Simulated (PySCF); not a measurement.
Molecule: `N#C/C=N/c1ccn[se]1`, C₅H₃N₃Se.

Bonds (- single, = double, # triple, : aromatic): N1#C2, C2-C3, C3=N4, N4-C5, C5:C6, C6:C7, C7:N8, N8:Se9, Se9:C5. C3 carries H10; C6 carries H11; C7 carries H12. Stereochemistry as in N#C/C=N/c1ccn[se]1.

Frames of a GFN2-xTB Langevin trajectory at 300 K; GIAO PBE0/pcSseg-1 shieldings in PySCF, gas phase, non-relativistic; equivalent atoms averaged within each frame.

Referencing at the same level of theory: NH3 for ¹⁵N (σ = 267.73 ppm); ¹³C (σ = 186.93 ppm) and ¹H (σ = 31.72 ppm) vs TMS; ⁷⁷Se (σ = 1758.31 ppm) vs Me2Se. The references are static minima.

Task: How do the shifts (ppm) fluctuate along the trajectory?

Result: 
```
         time (fs)     N4     N8     N1     C5     C7     C3     C6     C2   Se9   H12
optimised geometry  395.4  387.4  335.7  192.9  166.0  133.1  134.1  121.3   923  8.98
               250  408.9  394.5  325.3  184.1  164.8  137.5  127.7  120.2  1013  9.26
               425  389.2  369.5  330.1  186.4  162.8  129.3  139.9  121.8   878  8.80
               625  394.7  386.0  346.3  176.8  166.7  129.2  139.2  115.6   915  9.03
               800  403.6  373.2  319.8  179.3  166.1  137.7  145.2  121.0   942  9.14
              1000  419.2  421.7  354.7  191.0  172.8  141.9  133.3  121.3  1020  8.97
    mean of frames  403.1  389.0  335.2  183.5  166.7  135.1  137.1  120.0   953  9.04
standard deviation   11.8   20.8   14.7    5.6    3.7    5.6    6.7    2.5    62  0.17
```

5 frames give an uncertainty of the mean of about the standard deviation over 2.2 at best, since frames this close in time may not be independent; classical motion lacks zero-point vibration, and the reference would need the same averaging.

Time and hardware: 6 timed runs behind this (PBE0/pcSseg-1 NMR shielding; inputs of 12 atoms) took 27 to 76 s of wall time each (median 61 s), on one thread of Intel Xeon at 2.5 GHz (where recorded). Some hosts were shared with other jobs, which can slow a run.
